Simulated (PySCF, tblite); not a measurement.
Isomers of C8H10NP, one GFN2-xTB conformer each. Single-point energies are computed at PBE0/pcSseg-1 (PySCF, gas phase, no added dispersion term), electronic only.

```tsv
SMILES	GFN2-xTB relative energy (kcal/mol)
NP1Cc2ccccc2C1	0.0
Cc1pccnc1C1CC1	35.1
Cc1cncpc1C1CC1	34.9
C=C(C)Pc1ccccn1	38.1
C=Cc1pccn1C1CC1	39.5
Cc1nccc(C2CC2)p1	33.4
C=C(C)Pc1ccncc1	39.7
```

Conformers: `[NH2:1][P:2]1[CH2:3][c:4]2[cH:5][cH:6][cH:7][cH:8][c:9]2[CH2:10]1` with H–N1–P2–C3 97° and -32°, N1–P2–C3–C4 69°, P2–C3–C4–C5 -159°, C8–C9–C10–P2 158°, N1–P2–C10–C9 -75°; `[CH3:1][c:2]1[p:3][cH:4][cH:5][n:6][c:7]1[CH:8]1[CH2:9][CH2:10]1` with N6–C7–C8–C9 -33°; `[CH3:1][c:2]1[cH:3][n:4][cH:5][p:6][c:7]1[CH:8]1[CH2:9][CH2:10]1` with P6–C7–C8–C9 -34°; `[CH2:1]=[C:2]([CH3:3])[PH:4][c:5]1[cH:6][cH:7][cH:8][cH:9][n:10]1` with C1–C2–P4–C5 -100°, C2–P4–C5–C6 124°; `[CH2:1]=[CH:2][c:3]1[p:4][cH:5][cH:6][n:7]1[CH:8]1[CH2:9][CH2:10]1` with C1–C2–C3–P4 6°, C6–N7–C8–C9 -47°; `[CH3:1][c:2]1[n:3][cH:4][cH:5][c:6]([CH:7]2[CH2:8][CH2:9]2)[p:10]1` with C5–C6–C7–C8 -144°; `[CH2:1]=[C:2]([CH3:3])[PH:4][c:5]1[cH:6][cH:7][n:8][cH:9][cH:10]1` with C1–C2–P4–C5 117°, C2–P4–C5–C6 126°.

Q: What does PBE0/pcSseg-1 give for the same structures?

A: 
| SMILES | PBE0/pcSseg-1 E (Eh) | PBE0/pcSseg-1 (kcal/mol) | GFN2-xTB (kcal/mol) | point group |
| --- | --- | --- | --- | --- |
| NP1Cc2ccccc2C1 | -706.37275 | 0.0 | 0.0 | C1 |
| C=C(C)Pc1ccncc1 | -706.31415 | 36.8 | 39.7 | C1 |
| C=C(C)Pc1ccccn1 | -706.31222 | 38.0 | 38.1 | C1 |
| Cc1pccnc1C1CC1 | -706.31210 | 38.1 | 35.1 | Cs |
| Cc1nccc(C2CC2)p1 | -706.30853 | 40.3 | 33.4 | – |
| Cc1cncpc1C1CC1 | -706.30325 | 43.6 | 34.9 | Cs |
| C=Cc1pccn1C1CC1 | -706.29002 | 51.9 | 39.5 | C1 |

Both levels put the same isomer lowest; measured from each level's own lowest isomer, the values differ by up to 12.4 kcal/mol (C=Cc1pccn1C1CC1: 39.5 against 51.9). As drawn, the lowest has an N–H bond, which the highest lacks; the highest has a three-membered ring and a C=C bond outside aromatic rings, which the lowest lacks. Neighbours under 2.5 kcal/mol apart (C=C(C)Pc1ccncc1 and C=C(C)Pc1ccccn1; C=C(C)Pc1ccccn1 and Cc1pccnc1C1CC1; Cc1pccnc1C1CC1 and Cc1nccc(C2CC2)p1) can change places with a better method, another conformer or zero-point energy.

Q: Which frontier levels, dipoles and rotational constants go with these structures?

A: 
```tsv
SMILES	HOMO (eV, PBE0/pcSseg-1)	LUMO (eV)	dipole (D)	A, B, C (MHz)
NP1Cc2ccccc2C1	-6.69	-0.29	1.47	2538, 873.1, 761.3
C=C(C)Pc1ccncc1	-7.06	-1.00	2.32	2334, 724.7, 676.1
C=C(C)Pc1ccccn1	-6.60	-0.96	2.50	2289, 766.4, 674.6
Cc1pccnc1C1CC1	-7.16	-1.84	0.93	2093, 919.5, 675.1
Cc1nccc(C2CC2)p1	-6.87	-1.69	2.08	2386, 842.2, 656.9
Cc1cncpc1C1CC1	-6.89	-1.67	3.15	1831, 1053, 708.2
C=Cc1pccn1C1CC1	-5.73	-1.15	3.95	1714, 1064, 686.1
```

Q: What happens when harmonic zero-point energies from GFN2-xTB frequencies are added?

A: 
```
          SMILES  ZPE (kcal/mol)  electronic (kcal/mol)  with ZPE (kcal/mol)
  NP1Cc2ccccc2C1            99.2                    0.0                  0.0
 C=C(C)Pc1ccncc1            96.8                   36.8                 34.4
 C=C(C)Pc1ccccn1            96.8                   38.0                 35.6
  Cc1pccnc1C1CC1            99.6                   38.1                 38.5
Cc1nccc(C2CC2)p1            99.2                   40.3                 40.3
  Cc1cncpc1C1CC1            99.7                   43.6                 44.1
 C=Cc1pccn1C1CC1            99.4                   51.9                 52.1
```

The zero-point energies span 2.9 kcal/mol. The order is unchanged.

Wall-clock times with 20 atoms in the input, where recorded: PBE0/pcSseg-1 NMR shielding in PySCF (7 runs), 37 s to 2.4 min each. They ran on one thread of various Arm Neoverse and Intel Xeon processors (where recorded). Some hosts were shared with other jobs, which can slow a run.
